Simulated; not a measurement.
Reaction (substitution at a C–Si bond): `FC[SiH](F)[SiH3]` + `CN[SiH3]` → `CN([SiH3])CF` + `F[SiH2][SiH3]`

Gas-phase electronic energies from the program, PBE0-D4/def2-TZVP geometries. CCSD(T)/CBS adds triple-zeta CCSD(T) − MP2 to the extrapolated MP2 energy (def2 sets, frozen cores). DFT in def2-TZVPP. Each species was taken in one conformer, which may not be the lowest.

(1) Is it downhill or uphill in electronic energy at CCSD(T)/CBS, and by how much? (An estimate is asked.)

(2) What do these levels give: ωB97M-V, B2PLYP, HF/def2-TZVPP, MP2/def2-TZVPP, HF/def2-QZVPP, SCS-MP2/def2-QZVPP? (Estimate.)

Largest T1 diagnostic among the species: 0.012.

Answers

(1) The calculation gave: Nearly level: ΔE = +2.8 kJ/mol.

(2) The calculation gave: ωB97M-V 3.5, B2PLYP 2.1, HF/def2-TZVPP 2.4, MP2/def2-TZVPP -2.4, HF/def2-QZVPP 2.5, SCS-MP2/def2-QZVPP 0.9 kJ/mol.

In def2-TZVPP, CCSD(T) changes the Hartree–Fock value by −3.8 kJ/mol (the triples alone add −1.7 kJ/mol) and MP2 changes it by −4.8 kJ/mol.

Wall-clock times of runs on species here: PBE0-D4/def2-TZVP vibrational analysis (3 runs), 40 s to 2.8 min each. They ran on 2 to 4 threads of Intel Xeon at 2.8 GHz (where recorded). Some shared hosts; development build.
